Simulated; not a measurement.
The polonium ion Po80+, configuration [He] 2s2. Calculated with a radial shooting solver on a logarithmic mesh with Libxc functionals: non-relativistic Kohn-Sham, LB94 model potential, spin-polarised, spherical densities, point nucleus; relativity is left out, which matters for an element this heavy.

Normalised radial functions P(r) = r R(r), r in bohr:

r              1s
0.0007237  1.0438
0.0008769  1.2486
0.001063   1.4895
0.001277   1.7584
0.001547   2.0827
0.001875   2.4552
0.002272   2.8773
0.002753   3.3485
0.003336   3.8636
0.004042   4.4121
0.004897   4.9758
0.005886   5.5048
0.007132   6.0085
0.008642   6.4153
0.01047    6.6691
0.01269    6.7124
0.01537    6.4968
0.01863    5.9970
0.02257    5.2267
0.02713    4.2927
0.03287    3.2199
0.03983    2.1826
0.04826    1.3090
0.05848    0.6770
0.07085    0.2927
0.08585    0.1019
0.104      0.0273
0.125      0.0057
0.1515     0.0008
0.1836     0.0001
0.2224     0.0000

1s: eigenvalue -93450 eV, 0 radial nodes, <r> = 0.0179 bohr, 90 % of the charge inside 0.0319 bohr.

Time and hardware: the calculation behind this took 0.03 s of wall time on one thread (processor not recorded).
